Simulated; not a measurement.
Pb4+, 78 electrons, occupied as [Xe] 4f14 5d9 6s1 (not the ground configuration). Method: scalar-relativistic Kohn-Sham, PBE, spin-polarised, spherical densities, finite nucleus; open shells are filled with parallel spins first (spin-orbit coupling, left out, can overturn this in heavy ions); Fermi nuclear charge, rms radius 5.5012 fm; computed with a radial shooting solver on a logarithmic mesh with Libxc functionals.

Local quantities along the radius. ELF = 1/(1 + alpha^2) is the electron localisation function; alpha = (tau - tau_W)/tau_unif compares the Pauli kinetic energy density with that of the uniform gas (summed over spins); 4 pi r^2 rho is in e/bohr; -r V(r) is the screened charge that the Kohn-Sham potential of spin up presents (atomic units); r v_xc is r times the local exchange-correlation potential of spin up (hartree bohr). tau is taken from the large components.

r (bohr)	ELF	alpha	4 pi r^2 rho	-r V(r)	r v_xc
0.001497	0.999	0.02588	21.79	81.24	-0.1784
0.002013	0.999	0.03013	32.15	80.95	-0.2097
0.002728	0.999	0.03721	46.47	80.56	-0.2501
0.003667	0.998	0.04892	63.88	80.05	-0.2969
0.00497	0.995	0.07086	83.80	79.36	-0.3509
0.006682	0.987	0.1133	101.7	78.48	-0.4057
0.008984	0.959	0.2058	113.0	77.34	-0.4564
0.01218	0.843	0.4314	113.5	75.84	-0.4970
0.01637	0.550	0.9052	105.6	73.98	-0.5229
0.02201	0.338	1.398	102.0	71.65	-0.5473
0.02983	0.444	1.118	117.9	68.73	-0.6440
0.0401	0.689	0.6720	146.1	65.28	-0.7954
0.05392	0.721	0.6214	154.0	61.12	-0.8911
0.07307	0.455	1.094	130.3	56.10	-0.8985
0.09824	0.385	1.264	124.5	50.55	-0.9614
0.1331	0.676	0.6929	145.4	44.33	-1.189
0.179	0.615	0.7911	120.5	37.82	-1.215
0.2407	0.285	1.582	82.62	31.08	-1.104
0.3262	0.621	0.7816	95.72	24.43	-1.399
0.4385	0.686	0.6768	81.56	18.51	-1.469
0.5896	0.365	1.318	40.89	13.71	-1.239
0.7991	0.466	1.070	26.25	10.07	-1.237
1.074	0.671	0.7002	19.16	7.513	-1.281
1.444	0.507	0.9863	9.111	5.905	-1.125
1.958	0.302	1.522	2.828	5.064	-0.8795
2.632	0.190	2.063	0.5853	4.622	-0.5950
3.567	0.076	3.483	0.05520	4.456	-0.4543
4.795	0.008	10.96	0.001725	4.190	-0.1898

On this mesh the ELF has minima near r = 0.022, 0.085, 0.24, 0.69 bohr, which separate the shells, and maxima near 0.047 (0.74), 0.15 (0.71), 0.38 (0.71), 1.1 (0.67).

Self-consistent cycle (total energy in hartree, residual of the potential): 1: -20832.41171, 3e+01; 2: -20863.92318, 1e+01; 3: -20872.07602, 1e+00; 4: -20871.93843, 1e+00; 5: -20872.04890, 4e-02; 6: -20872.05572, 2e-02; 7: -20872.05578, 2e-02; 8: -20872.05584, 2e-03; 9: -20872.05585, 4e-05; 10: -20872.05585, 2e-05; 11: -20872.05585, 9e-06; 12: -20872.05585, 7e-07; 13: -20872.05585, 2e-08; 14: -20872.05585, 1e-08.

The calculation behind this took 0.39 s on one thread (processor not recorded).
